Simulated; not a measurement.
Input:

Input:
```yaml
crystal:
  periodic: [false, false, false]
  atoms:
    - {symbol: Cd, position_ang: [0.00000000, 0.00000000, 0.00000000]}
basis:
  gaussian:
    orbitals: def2-TZVPD
hamiltonian:
  xc: {name: B2PLYP}
magnetization: {spin_polarized: true, initial_magnetization: 2}
correlation: {electrons: outside_noble_gas}
scf: {lower_state_search: full}
```

### Question
What final total energy does it print?

### Answer
-167.44555 Eh (B2PLYP/def2-TZVPD). This is the triplet (5s¹5p¹) set by the input's magnetization of 2, an excited state: the ground state of Cd is the closed-shell 5s² singlet. The basis has 40 functions.
